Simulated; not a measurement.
Coulomb parameter of the 6d shell of the bohrium ion Bh+ in the model configuration [Rn] 5f14 6d3 7s2 7p1, as a second difference U = [E(n + 0.5) + E(n - 0.5) - 2 E(n)] / (0.5)^2 with all orbitals relaxed. "Bare": the charge of the atom changes with n. "Screened": the 7p shell takes up the change at fixed total charge, which measures U(6d,6d) + U(7p,7p) - 2 U(6d,7p). Method: scalar-relativistic Kohn-Sham, PBE, spin-unpolarised, spherical densities, point nucleus; computed with a radial shooting solver on a logarithmic mesh with Libxc functionals.

case                       configuration  E - E(n) (eV)
start              [Rn] 5f14 6d3 7s2 7p1          0.000
bare +0.5        [Rn] 5f14 6d3.5 7s2 7p1         -6.691
bare -0.5        [Rn] 5f14 6d2.5 7s2 7p1          9.049
screened +0.5  [Rn] 5f14 6d3.5 7s2 7p0.5         -3.530
screened -0.5  [Rn] 5f14 6d2.5 7s2 7p1.5          3.913

U(bare) = 9.432 eV, U(screened by 7p) = 1.534 eV, against the Slater integral F0(6d,6d) = 12.475 eV with frozen orbitals.

Cost: 5 timed runs behind this took 0.29 to 0.32 s of wall time each (median 0.3 s), on one thread (processor not recorded).
